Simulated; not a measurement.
Values are calculated unless marked as measured or tabulated.
Ionisation ladder of thallium, from Tl to Tl7+. Each ion is in the ground configuration listed by NIST, and IE = E(next ion) - E(this ion). Code: a radial shooting solver on a logarithmic mesh with Libxc functionals. Model: scalar-relativistic Kohn-Sham, PBE, spin-polarised, spherical densities, finite nucleus; open shells are filled with parallel spins first (spin-orbit coupling, left out, can overturn this in heavy ions); Fermi nuclear charge, rms radius 5.4759 fm.

species       configuration  E (hartree)  IE, Delta-SCF (eV)  <r> HOMO (bohr)  IE, NIST (eV)    kind  error (eV)
Tl                 [Hg] 6p1  -20240.6987               5.319             3.81          6.108    exp.      -0.790
Tl+                    [Hg]  -20240.5032              20.540             2.39         20.428    exp.      +0.112
Tl2+     [Xe] 4f14 5d10 6s1  -20239.7484              30.355             2.27         29.852    exp.      +0.503
Tl3+         [Xe] 4f14 5d10  -20238.6328              51.598             1.34          51.14    exp.      +0.458
Tl4+          [Xe] 4f14 5d9  -20236.7366              66.745             1.30           62.6    exp.      +4.145
Tl5+          [Xe] 4f14 5d8  -20234.2838              82.643             1.26             80  theory      +2.643
Tl6+          [Xe] 4f14 5d7  -20231.2467              99.182             1.23             98  theory      +1.282
Tl7+          [Xe] 4f14 5d6  -20227.6019              116.27             1.20            116  theory        +0.3

Reference values: NIST Atomic Spectra Database (exp. = measured, semi-emp. = semi-empirical, theory = theoretical value adopted there). Errors are taken from the NIST values before rounding. The ionisation energy per charge of the ion left behind rises most, in proportion, at Tl+ ([Hg]), from 5.319 to 10.270 eV. Against the entries that are not theoretical the mean signed error is -0.6 % and the largest -12.9 %. Open shells are spherical and high-spin; term and fine-structure splittings are not resolved. Spin-orbit splitting is averaged out at the scalar-relativistic level.

Timing: 9 timed runs behind this needed 0.28 to 3.8 s of wall time each (median 0.31 s), on one thread (processor not recorded).
